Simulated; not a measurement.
Q: Predict a relaxed structure of ZnMe(CN) (C₂H₃NZn), charge 0, singlet, at B3LYP-D4/def2-SVP.

A: 
Cartesian coordinates in Å:
```
Zn 0.1849 -0.3984 0.3412
C -0.4580 0.9873 -0.8456
H -1.3641 0.6564 -1.3776
H 0.3062 1.2441 -1.5964
H -0.7055 1.9007 -0.2816
C 0.8251 -1.7784 1.5231
N 1.2115 -2.6116 2.2368
```
Point group C3v (tolerance 0.1 Å). The metal has 2 neighbours: C 1.93 Å, C 1.93 Å. This is one stationary point.

Run time: the B3LYP-D4/def2-SVP relaxation behind this (7 atoms in its input) took 21 s (wall time) on 4 threads of Intel Xeon at 2.5 GHz. The host was shared, so the time is rough. The program was a development build.
